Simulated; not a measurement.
A geometry relaxed with CAM-B3LYP-D3(BJ)/def2-SVP, charge 0, multiplicity 1:

```xyz
18

C      1.1018     1.3577     0.1595
C      1.2363    -0.0294     0.0500
C     -1.1798    -0.1960    -0.0555
H      2.6027    -1.6128    -0.5046
C     -0.1523     1.9604     0.1681
H      2.8786    -0.9403     1.1128
H      0.1491    -1.8836    -0.1433
H      3.3677    -0.0156    -0.3193
C     -2.4074    -1.0440    -0.2327
H     -2.2904     1.6474     0.0731
C     -1.3023     1.1861     0.0621
C      0.0761    -0.7975    -0.0590
H      1.9987     1.9769     0.2411
C      2.5912    -0.6826     0.0806
H     -0.2341     3.0453     0.2585
F     -2.7066    -1.2140    -1.5277
F     -3.4804    -0.4932     0.3451
F     -2.2488    -2.2648     0.2914
```

Write the SMILES of this molecule.

`Cc1cccc(C(F)(F)F)c1`
